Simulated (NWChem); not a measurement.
|  | SMILES | formula | geometry optimised at |
|---|---|---|---|
| A | [F][Sn][OH] | SnHOF, singlet | PBE0/def2-SVP |
| B | [OH][Sn][I] | SnHOI, singlet | PBE0/def2-SVP |
| C | [Au](<-[C-]#[O+])[F] | CAuFO | PBE0/def2-SVP |
| D | [Sn]([OH])[Br] | SnHOBr, singlet | PBE0/def2-SVP |

**Question.** Rank by lowest singlet excitation energy, lowest first, as NWChem gives it at CAM-B3LYP/def2-SVPD, TDA; def2 core potentials past Kr. Flexible species stand in one conformer each, which need not be the lowest.

**Answer.** B (3.68 eV), D (4.18 eV), A (4.91 eV), C (5.43 eV)
